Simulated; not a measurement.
Consider the formal exchange of groups at the Si–O bond: `BO[SiH](C)C` + `CCl` → `C[SiH](C)CCl` + `BO`.

Computed with an electronic-structure code on PBE0-D4/def2-TZVP structures; ΔE is electronic, products minus reactants. CBS: MP2 limit from def2 TZ/QZ plus the TZ coupled-cluster correction, frozen cores. This one scheme is used for every species. Functionals use def2-TZVPP. Each species was taken in one conformer, which may not be the lowest.

```
        level  ΔE (eV)
       r2SCAN     1.02
HF/def2-TZVPP     1.25
```

What does CCSD(T)/CBS give? (Estimate.)

The program gave: +1.01 eV. The listed levels differ from it by 0.01, 0.24 eV.

Largest T1 diagnostic among the species: 0.014.

From PBE to PBE0 (25 % exact exchange), in def2-TZVPP and without D4, ΔE moves by +0.05 eV. In def2-TZVPP, CCSD(T) changes the Hartree–Fock value by −0.25 eV (the triples alone add −0.04 eV) and MP2 changes it by −0.25 eV. The D4 term adds −0.05 eV with B3LYP and −0.03 eV with PBE0; it sums over pairs of atoms, weighted by their polarisabilities, and B3LYP, whose exchange is more repulsive, gets the larger term.

B3LYP here is the variant with VWN-RPA as its local correlation; programs differ in this.

CCSD(T)/CBS has its own doubt, a few kJ/mol and more with outer-core shells, so smaller differences from it don't rank the levels.

Wall-clock times of runs on species here (5 to 14 atoms): PBE0-D4/def2-TZVPP single point (4 runs), 0.65 to 3.9 s each; CCSD(T)/def2-TZVPP single point (4 runs), 2.5 s to 6 min each. They ran on 2 to 4 threads of Arm Neoverse V1 or Intel Xeon at 2.6 GHz (where recorded). Some hosts were shared, and the program was a development build.
